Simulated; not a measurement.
Values are calculated unless marked as measured or tabulated.
Exchange energies: the exact (Fock) value of the Kohn-Sham orbitals and density-functional approximations, in hartree. Species: K4+ [Ne] 3s2 3p3; Re65+ [Ne]; H 1s1; Yb2+ [Xe] 4f14. Level of theory: non-relativistic Kohn-Sham, exchange-only PBE, spin-polarised, spherical densities, point nucleus (a radial shooting solver on a logarithmic mesh with Libxc functionals). Every spin shell is full or empty, so the densities are truly spherical. Functionals are evaluated on that one density, not self-consistently.

| functional | K4+ | Re65+ | H | Yb2+ |
|---|---|---|---|---|
| exact | -31.1274 | -125.900 | -0.305509 | -275.523 |
| LDA | -28.725 | -115.73 | -0.26281 | -265.04 |
| B88 | -31.123 | -125.40 | -0.30438 | -276.45 |
| PBE | -30.954 | -124.56 | -0.30082 | -275.28 |
| revPBE | -31.078 | -125.17 | -0.30532 | -275.55 |
| PW86 | -31.260 | -125.60 | -0.30635 | -275.35 |
| OPTX | -31.166 | -125.93 | -0.30497 | -281.02 |
| WC | -30.647 | -123.42 | -0.29460 | -274.42 |
| SOGGA | -30.054 | -121.05 | -0.28680 | -270.97 |
| B86b | -31.145 | -125.33 | -0.30374 | -276.29 |
| G96 | -31.160 | -125.77 | -0.30551 | -277.51 |
| TPSS | -31.180 | -125.61 | -0.30640 | -275.15 |
| r2SCAN | -31.121 | -125.83 | -0.30638 | -275.65 |
| MS2 | -31.139 | -125.41 | -0.30668 | -274.39 |

Run times: 4 timed runs behind this needed 0.04 to 0.2 s of wall time each, on one thread (processor not recorded).
